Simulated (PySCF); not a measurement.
C₂H₃O₂, SMILES CC(=O)[O-], charge -1.

Geometry optimised at PBE0-D3(BJ)/def2-SVPD.

Two levels are set side by side: PBE/def2-TZVPD (PySCF) and r2SCAN/def2-TZVPD (PySCF). Same geometry, gas phase. Differences are taken from unrounded values.

| quantity | r2SCAN | PBE | PBE minus r2SCAN |
|---|---|---|---|
| orbital gap (eV) | 4.13 | 3.21 | -0.92 |
| highest occupied level (eV) | 0.16 | 0.41 | 0.25 |
| lowest empty level (eV) | 4.29 | 3.62 | -0.67 |
| mean polarisability (bohr³) | 47.7 | 52.3 | 4.5 |

Rough cost on one machine, each run with all the roots and properties that it gave: r2SCAN against PBE about 4 times.
